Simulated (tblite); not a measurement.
Compound: C5H14BN.
Bonds: C1–C2 (double), C2–C3, C3–N4, N4–B5, B5–C6, C6–C7. Hydrogens: H8, H9 on C1; H10 on C2; H11, H12 on C3; H13, H14 on N4; H15, H16 on B5; H17, H18 on C6; H19, H20, H21 on C7.
Bond orders are those of one Lewis drawing.

Computed with GFN2-xTB (tblite), gas phase: L-BFGS steps from a force-field or distance-geometry start until the largest atomic force falls under 0.01 eV/Å.

Step 42: E = -597.4740 eV
```
atom  x, y, z in Å  |  force x, y, z in eV/Å
C1      3.5501    0.0636    0.7916    0.002   0.008  -0.013
C2      2.9391   -0.1595   -0.3580   -0.007  -0.002   0.003
C3      1.6071    0.4444   -0.7112    0.013   0.013  -0.003
N4      0.4965   -0.2070   -0.0094    0.007   0.011  -0.012
B5     -0.9906    0.4085   -0.3459   -0.030  -0.003   0.006
C6     -1.9934   -0.4677    0.5927   -0.012  -0.027   0.026
C7     -3.4609   -0.0841    0.4263   -0.018   0.014  -0.013
H8      3.1370    0.7278    1.5347    0.006  -0.001  -0.008
H9      4.4929   -0.3945    1.0364   -0.012   0.001   0.006
H10     3.3789   -0.8229   -1.0901   -0.013  -0.018   0.018
H11     1.4106    0.3645   -1.7812    0.013   0.017   0.003
H12     1.5780    1.5014   -0.4372    0.012   0.009  -0.011
H13     0.4525   -1.1960   -0.2403    0.028   0.005   0.004
H14     0.6161   -0.1229    0.9966    0.025  -0.021  -0.010
H15    -1.1587    0.2353   -1.5136   -0.003   0.002  -0.009
H16    -0.9434    1.5606   -0.0411    0.005   0.009  -0.003
H17    -1.9005   -1.5379    0.3734   -0.005  -0.036  -0.011
H18    -1.7357   -0.3533    1.6520    0.001   0.003   0.037
H19    -3.7691   -0.2241   -0.6065   -0.008  -0.010  -0.030
H20    -3.6040    0.9640    0.6761   -0.003   0.027   0.014
H21    -4.1115   -0.6833    1.0646   -0.001  -0.001   0.004
```

Step 43: E = -597.4744 eV
```
atom  x, y, z in Å  |  force x, y, z in eV/Å
C1      3.5494    0.0633    0.7918   -0.003   0.013  -0.026
C2      2.9390   -0.1597   -0.3586   -0.006  -0.014   0.017
C3      1.6072    0.4460   -0.7118    0.038   0.013  -0.005
N4      0.4971   -0.2065   -0.0104    0.006   0.018  -0.019
B5     -0.9896    0.4086   -0.3462   -0.059  -0.013   0.021
C6     -1.9929   -0.4680    0.5930   -0.010  -0.028   0.024
C7     -3.4609   -0.0842    0.4267    0.003   0.009  -0.014
H8      3.1379    0.7327    1.5310    0.005  -0.004  -0.003
H9      4.4896   -0.3981    1.0411   -0.017   0.005  -0.004
H10     3.3767   -0.8276   -1.0881   -0.020  -0.010   0.021
H11     1.4110    0.3686   -1.7818    0.011   0.008  -0.001
H12     1.5795    1.5027   -0.4371    0.008   0.011  -0.002
H13     0.4536   -1.1953   -0.2418    0.026  -0.002  -0.003
H14     0.6174   -0.1240    0.9954    0.024  -0.015  -0.002
H15    -1.1613    0.2355   -1.5132    0.007   0.001  -0.013
H16    -0.9448    1.5604   -0.0413    0.013   0.014  -0.002
H17    -1.9002   -1.5383    0.3728   -0.006  -0.028  -0.008
H18    -1.7360   -0.3546    1.6529    0.004   0.004   0.029
H19    -3.7679   -0.2245   -0.6065   -0.015  -0.010  -0.023
H20    -3.6036    0.9641    0.6763   -0.005   0.022   0.014
H21    -4.1103   -0.6842    1.0657   -0.005   0.005  -0.003
```

Step 44: E = -597.4748 eV
```
atom  x, y, z in Å  |  force x, y, z in eV/Å
C1      3.5483    0.0632    0.7918   -0.007   0.016  -0.030
C2      2.9384   -0.1604   -0.3589   -0.004  -0.024   0.026
C3      1.6079    0.4482   -0.7125    0.050   0.012  -0.006
N4      0.4979   -0.2055   -0.0122    0.003   0.021  -0.021
B5     -0.9895    0.4089   -0.3465   -0.073  -0.020   0.032
C6     -1.9923   -0.4688    0.5938   -0.008  -0.022   0.016
C7     -3.4607   -0.0843    0.4272    0.024  -0.001  -0.010
H8      3.1389    0.7391    1.5262    0.004  -0.003   0.004
H9      4.4848   -0.4026    1.0470   -0.017   0.008  -0.015
H10     3.3729   -0.8346   -1.0848   -0.024  -0.005   0.021
H11     1.4118    0.3743   -1.7827    0.011  -0.002  -0.008
H12     1.5815    1.5046   -0.4368    0.006   0.014   0.009
H13     0.4554   -1.1942   -0.2438    0.024  -0.005  -0.014
H14     0.6193   -0.1256    0.9937    0.021  -0.005   0.004
H15    -1.1643    0.2360   -1.5132    0.015  -0.002  -0.010
H16    -0.9462    1.5607   -0.0419    0.018   0.013   0.000
H17    -1.8995   -1.5392    0.3719   -0.009  -0.012   0.000
H18    -1.7357   -0.3561    1.6543    0.003   0.001   0.013
H19    -3.7665   -0.2254   -0.6067   -0.018  -0.005  -0.006
H20    -3.6030    0.9643    0.6771   -0.006   0.006   0.009
H21    -4.1084   -0.6854    1.0671   -0.010   0.015  -0.014
```

Step 45: E = -597.4753 eV
```
atom  x, y, z in Å  |  force x, y, z in eV/Å
C1      3.5468    0.0634    0.7919   -0.007   0.018  -0.021
C2      2.9372   -0.1623   -0.3584   -0.004  -0.027   0.026
C3      1.6096    0.4512   -0.7136    0.041   0.009  -0.007
N4      0.4986   -0.2038   -0.0151   -0.002   0.018  -0.018
B5     -0.9909    0.4097   -0.3472   -0.058  -0.020   0.032
C6     -1.9913   -0.4698    0.5945   -0.006  -0.010   0.004
C7     -3.4601   -0.0851    0.4280    0.033  -0.010  -0.003
H8      3.1404    0.7468    1.5207    0.001   0.001   0.010
H9      4.4787   -0.4078    1.0540   -0.012   0.008  -0.024
H10     3.3672   -0.8446   -1.0794   -0.026  -0.003   0.017
H11     1.4135    0.3810   -1.7838    0.014  -0.012  -0.014
H12     1.5844    1.5070   -0.4362    0.007   0.014   0.019
H13     0.4573   -1.1924   -0.2472    0.021  -0.003  -0.026
H14     0.6210   -0.1276    0.9910    0.016   0.008   0.004
H15    -1.1675    0.2377   -1.5142    0.018  -0.005  -0.001
H16    -0.9474    1.5619   -0.0432    0.016   0.006   0.004
H17    -1.8978   -1.5402    0.3704   -0.013   0.003   0.011
H18    -1.7343   -0.3573    1.6554    0.001  -0.004  -0.005
H19    -3.7659   -0.2271   -0.6062   -0.018   0.001   0.015
H20    -3.6029    0.9638    0.6790   -0.004  -0.014   0.000
H21    -4.1055   -0.6876    1.0693   -0.018   0.023  -0.024
```

**Question.** Estimate the geometry and energy of step 46. (The exact step hangs on the optimiser's Hessian estimate; all steps are aligned on step 45, rigid shifts and turns removed.)

**Answer.** E = -597.4757 eV, largest force 0.044 eV/Å
```
atom  x, y, z in Å  |  force x, y, z in eV/Å
C1      3.5456    0.0639    0.7923   -0.004   0.016  -0.005
C2      2.9357   -0.1654   -0.3568   -0.008  -0.020   0.018
C3      1.6119    0.4541   -0.7146    0.014   0.004  -0.005
N4      0.4989   -0.2015   -0.0187   -0.004   0.010  -0.010
B5     -0.9936    0.4112   -0.3483   -0.018  -0.011   0.019
C6     -1.9902   -0.4703    0.5947   -0.003   0.000  -0.004
C7     -3.4594   -0.0867    0.4295    0.023  -0.014   0.005
H8      3.1423    0.7542    1.5161    0.000   0.008   0.012
H9      4.4729   -0.4124    1.0602   -0.003   0.005  -0.027
H10     3.3607   -0.8557   -1.0727   -0.024  -0.005   0.010
H11     1.4163    0.3872   -1.7851    0.019  -0.017  -0.016
H12     1.5880    1.5094   -0.4352    0.010   0.009   0.024
H13     0.4586   -1.1902   -0.2517    0.017   0.005  -0.035
H14     0.6220   -0.1292    0.9879    0.011   0.019  -0.003
H15    -1.1702    0.2404   -1.5159    0.016  -0.010   0.011
H16    -0.9483    1.5640   -0.0451    0.010  -0.004   0.009
H17    -1.8954   -1.5404    0.3688   -0.015   0.009   0.018
H18    -1.7319   -0.3579    1.6555   -0.002  -0.009  -0.014
H19    -3.7667   -0.2294   -0.6046   -0.014   0.006   0.026
H20    -3.6037    0.9621    0.6816    0.000  -0.026  -0.007
H21    -4.1023   -0.6905    1.0720   -0.025   0.025  -0.026
```

The energy changes by -0.0004 eV. The first-order estimate −F·Δx gives -0.0006 eV and the mean of the old and new forces, exact on a quadratic surface, -0.0004 eV. The step makes an angle of 80° with the force vector and moves no atom by more than 0.015 Å.

What follows is the cost of the whole relaxation. The run took 1.5 s on one thread of an Arm Neoverse N1, no GPU, shared host.
